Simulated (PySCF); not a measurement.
The same groups moved round the core (azulene hydroxy+boryl). Gas-phase values, no solvent. One relaxed conformer stands for each flexible species; it need not be the lowest. Strings in code marks are SMILES.

The four lowest singlet excitations (Tamm–Dancoff). Calculation: PySCF 2.14.0 with PBE-D3(BJ)/def2-TZVP // PBE0-D3(BJ)/def2-SVP. Excitations are Tamm–Dancoff values on a coarser integration grid. The basis has no diffuse functions, so Rydberg states are missing or too high.

```tsv
state	energy (eV)	wavelength (nm)	oscillator strength
S1	2.32	533	0.010
S2	3.36	369	0.064
S3	3.99	310	0.000
S4	4.03	308	0.031
```

Question: Say which member gives these states.
A) `Bc1cccc2cc(O)cc-2c1`
B) `Bc1ccc2cccc(O)cc1-2`
C) `Bc1cc2ccc(O)ccc-2c1`
D) `Bc1ccc2cccc-2cc1O`

Answer: B, `Bc1ccc2cccc(O)cc1-2`
